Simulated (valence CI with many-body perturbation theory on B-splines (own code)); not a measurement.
**Cm⁵⁶⁺: magnetic and hyperfine properties of the levels**

Calculated by relativistic CI+MBPT: four valence electrons over a frozen Dirac-Fock core [Kr], radial functions for each j: 9 s, 9 p, 10 d, 8 f, 5 g, 3 h, 1 i, with the one-electron correlation potential Σ1, the two-electron term Σ2, the three-electron term Σ3, Breit, model QED; selected CI, second order for the rest (own B-spline code, finite nucleus).

No measured spectrum was set against this ion. As an estimate, large intervals hold to a few tenths of a per cent, small ones and those within an open d or f shell to about a per cent. The list stops below the first excitations out of the core. Only levels of the ground parity were solved; by the run's estimate the other parity begins above the list, which can be wrong where configurations are misplaced.

A/g_I is the dipole constant over the nuclear g factor μ/I (μ in nuclear magnetons, uniformly magnetised nucleus), B/Q the quadrupole constant per barn. Both hold the static response of the core; the bare values leave it out. Large factors of s and p1/2 electrons are usually good to 5 to 10 %; those of open d and f shells near neutrality can be off by tens of per cent, and small factors of p3/2, d and f electrons come from cancelling terms and can be off by a factor of two or in sign, in half-filled shells by more. B is blank for J = 1/2, where it vanishes, and for nearly pure S terms. Energies count from the lowest level. Levels with J = 0 are left out.

Levels are named by their leading jj configuration (3d3/2^4 stands for four electrons in 3d with j = 3/2), which in mixed levels can hold well under half, so a name can repeat and another be missing. Letters in brackets count levels of one name in rising energy.

| Level | E (cm⁻¹) | g | A/g_I (MHz) | A/g_I bare | B/Q (MHz/b) | B/Q bare |
| --- | --- | --- | --- | --- | --- | --- |
| (4d3/2^3 4d5/2) J=1 | 542350 | 1.493 | -10000 | -7250 | 13300 | 12700 |
| (4d3/2^3 4d5/2) J=4 | 600100 | 1.051 | 47700 | 47800 | 1010 | 340 |
| (4d3/2^3 4d5/2) J=2 | 615850 | 1.172 | 32200 | 33000 | 56000 | 54300 |
| (4d3/2^3 4d5/2) J=3 | 628990 | 1.092 | 43100 | 43400 | 44600 | 43000 |
| (4d3/2^2 4d5/2^2) J=2 [a] | 1122600 | 1.341 | 5970 | 7760 | 25400 | 24600 |
| (4d3/2^2 4d5/2^2) J=4 [a] | 1141500 | 1.133 | 37400 | 38000 | -22500 | -22100 |
| (4d3/2^2 4d5/2^2) J=3 [a] | 1147900 | 1.194 | 28000 | 29000 | 8320 | 7990 |
| (4d3/2^2 4d5/2^2) J=5 | 1166700 | 1.082 | 42500 | 42700 | 39800 | 38300 |
| (4d3/2^2 4d5/2^2) J=6 | 1183100 | 1.064 | 45700 | 45800 | 51400 | 49500 |
| (4d3/2^2 4d5/2^2) J=1 | 1189500 | 1.028 | 53000 | 52900 | 9610 | 9200 |
| (4d3/2^2 4d5/2^2) J=3 [b] | 1200300 | 1.042 | 50200 | 50200 | 7690 | 7420 |
| (4d3/2^2 4d5/2^2) J=4 [b] | 1207900 | 1.032 | 49000 | 49000 | -8140 | -7620 |
| (4d3/2^2 4d5/2^2) J=2 [b] | 1214300 | 1.065 | 45300 | 45500 | 26400 | 25600 |
| (4d3/2^2 4d5/2^2) J=2 [c] | 1271000 | 0.958 | 61000 | 60500 | -8570 | -8420 |
| (4d3/2^2 4d5/2^2) J=4 [c] | 1293500 | 1.169 | 32500 | 33200 | 75400 | 72900 |
| (4d3/2^2 4d5/2^2) J=2 [d] | 1353400 | 1.081 | 45000 | 45300 | -35400 | -34100 |

The run behind this took 1.9 min on one thread of Arm Neoverse V1. The host was shared, so the time is rough.
